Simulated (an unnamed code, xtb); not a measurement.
Ligand exchange: BH(CH3)2 + SiH3(OH) → B(CH3)2(SiH3) + H2O

Species: BH(CH3)2, singlet; SiH3(OH) (silanol), singlet; B(CH3)2(SiH3), singlet; H2O (water) `O`, singlet. The partners trade H for SiH3: B–H and O–SiH3 bonds give way to B–SiH3 and O–H.

Shapes, held fixed at every level: PBE0-D4/def2-TZVP. Programs: unnamed code, xtb 6.7.1, xtb 6.7.1 later snapshot. The zero-point and thermal change to 298 K, harmonic and unscaled (PBE0-D4/def2-TZVP), is +1.8 kJ/mol.

```
                level                   kind  ΔH(298 K) (kJ/mol)  less CCSD(T)/CBS estimate core time (sum over the molecules)
             GFN0-xTB         semi-empirical              +217.5                     +115.3                                  –
 r2SCAN-D4/def2-TZVPP               meta-GGA              +101.8                       -0.4                               35 s
  BHLYP-D4/def2-TZVPP          global hybrid              +114.0                      +11.8                               23 s
r2SCAN0-D4/def2-TZVPP          global hybrid              +104.1                       +1.9                               36 s
     CCSD(T)/def2-SVP  coupled cluster or CI               +94.6                       -7.6                               23 s
        CCSD/def2-SVP  coupled cluster or CI               +97.5                       -4.7                                  –
      CCSD/def2-TZVPP  coupled cluster or CI              +107.6                       +5.4                                  –
 CCSD(T)/CBS estimate  coupled cluster or CI              +102.2                        0.0                             13 min
```

The highest level, CCSD(T)/CBS estimate, gives ΔH(298 K) = +102.2 kJ/mol; the levels span +94.6 to +217.5. GFN0-xTB strays far from the other rows. The column of differences is taken from that level and isn't an error. No measured value is set beside it here. The CBS estimate extrapolates MP2 from def2-TZVPP and def2-QZVPP and adds CCSD(T) − MP2 in the triple-zeta set, cores frozen. Core time is wall time times threads, on shared x86 and Arm servers, and rough.

Run times on various AMD EPYC, Arm Neoverse and Intel Xeon processors (where recorded), for example: BHLYP-D4/def2-TZVPP single point in the unnamed code (4 runs, 3 to 13 atoms), 0.25 to 3.6 s each on 2 to 4 threads; r2SCAN0-D4/def2-TZVPP single point in the unnamed code (4 runs, 3 to 13 atoms), 0.4 to 4.7 s each on 2 to 4 threads; PBE0-D4/def2-TZVP vibrational analysis in the unnamed code (4 runs, 3 to 13 atoms), 0.8 s to 1.8 min each on 2 to 4 threads. This isn't a like-for-like benchmark. Some hosts were shared, and the unnamed code was a development build.
